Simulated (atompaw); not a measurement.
## Logarithmic derivatives: Al (Z = 13), PAW (atompaw)

| Quantity | Value |
| --- | --- |
| Element | aluminium (Al) |
| Generator | atompaw 4.2.0.5 |
| Type | PAW |
| Functional | PBE |
| Relativity | scalar-relativistic |
| Frozen core | [Ne] |
| Valence charge | 3 |
| Reference configuration | 3s2 3p1 |
| Partial waves | 3s (bound): rc 2.30 bohr; 3s channel at 1.05 Ry: rc 2.30 bohr; 3p (bound): rc 2.30 bohr; 3p channel at 0.55 Ry: rc 2.30 bohr |
| Local potential | ultrasoft scheme with l = 2 at 0 Ry, radius 1.90 bohr |
| Core correction | smooth core density matched at 2.20 bohr |
| Augmentation charge | sinc compensation charge, radius 1.80 bohr; PAW radius 2.30 bohr; waves and projectors: custom polynom2 7 10 vanderbiltortho |

The phase is arctan(r·u′/u) with u = r·R(r), unwrapped; energies in Ry, scanned from -3 to 5 Ry. A pole is an energy at which the radial function vanishes at the test radius. The pseudo phase is shifted by a multiple of π to meet the all-electron one at the reference energy, and phase errors are pseudo minus all-electron; the curves can meet again beyond the range given. Levels narrower than the energy grid can be missing from the lists of poles.

For each channel, where are the poles, and over which energies does the pseudopotential scatter like the atom?

```
channel  radius (bohr)  reference energy (Ry)  poles, all-electron  poles, pseudo  unbroken range about the reference energy with phases within 0.05 rad  phase error 1 Ry above the reference energy (rad)
      s           2.30                  -0.57                 1.54           1.54                                                              below 4.6                                             -0.000
      p           2.30                  -0.20                 2.39           2.37                                                              below 4.3                                             -0.000
```

Phases in the p channel:

```csv
E (Ry),all-electron,pseudo
-3.00,1.291,1.290
-2.52,1.258,1.258
-2.04,1.213,1.213
-1.56,1.145,1.144
-1.08,1.028,1.028
-0.60,0.791,0.791
-0.12,0.201,0.201
0.36,-0.716,-0.716
0.84,-1.183,-1.183
1.32,-1.381,-1.381
1.80,-1.487,-1.488
2.28,-1.557,-1.559
2.76,-1.612,-1.616
3.24,-1.660,-1.668
3.72,-1.709,-1.727
4.20,-1.767,-1.808
4.68,-1.844,-1.957
```

Cost: the atompaw run behind this needed 2.4 s (wall time) on one thread (processor not recorded).
